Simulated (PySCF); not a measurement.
How the method changes the constants of GeAt

State: ²Π (doublet), unpaired electrons π ↑. Set-up: basis Ge def2-SVP, At def2-SVP with ECP60; scalar-relativistic core potentials; PySCF 2.14. De refers to Ge + At in their high-spin ground configurations, without counterpoise correction. The functionals are run spin-unrestricted. A positive dipole means Ge(−)At(+).

```tsv
Level	Re (Å)	ωe (cm⁻¹)	De (eV)	μ (D)
UHF	2.666	207	1.55	-1.88
UHF-MP2	2.638	216	2.51	n/a
UHF-SCS-MP2	2.650	212	2.40	n/a
LDA	2.601	222	3.69	-0.54
PBE	2.646	210	3.12	-0.73
r²SCAN	2.628	216	2.96	-0.77
M06-L	2.661	205	3.12	-0.71
PBE0	2.625	217	2.91	-0.97
M06	2.648	211	3.00	-0.91
HSE06	2.630	216	2.96	-0.96
```

Q: What does a quarter of exact exchange do here, going from PBE to PBE0?

A: PBE0 less PBE: -2.1 pm in Re, +3.3 % in ωe, -0.21 eV in De. Exact exchange removes part of the self-interaction that spreads semilocal densities, and in most molecules shortens and stiffens the bond and lowers De.

Q: What does the gradient correction do here, going from LDA to PBE?

A: PBE less LDA: +4.5 pm in Re, -5.4 % in ωe, -0.57 eV in De. The gradient correction favours the more uneven density of free atoms, so it tends to lengthen bonds and takes away much of the overbinding of LDA; so it does here.

Q: What does second-order correlation do here, going from UHF to UHF-MP2?

A: UHF-MP2 less UHF: -2.8 pm in Re, +4.3 % in ωe, +0.96 eV in De. Correlation nearly always deepens the well. The bond shortens, as in weak, metallic or heavy-atom bonds, where dispersion and the correlation of outer-core electrons pull the atoms together.

Correlated steps freeze 13 core orbitals. Correlated levels converge slowly with the basis: in double zeta they bind strong bonds too weakly, by up to about 1 eV, and carry superposition errors of some tenths. These are scalar-relativistic numbers at best; spin–orbit coupling would shift them, the dissociation energy most. Counting both spins, an empty level lies below a filled one in some of these solutions, because spin and occupation are held. The state was picked by a PBE0 search and need not be the measured ground state.
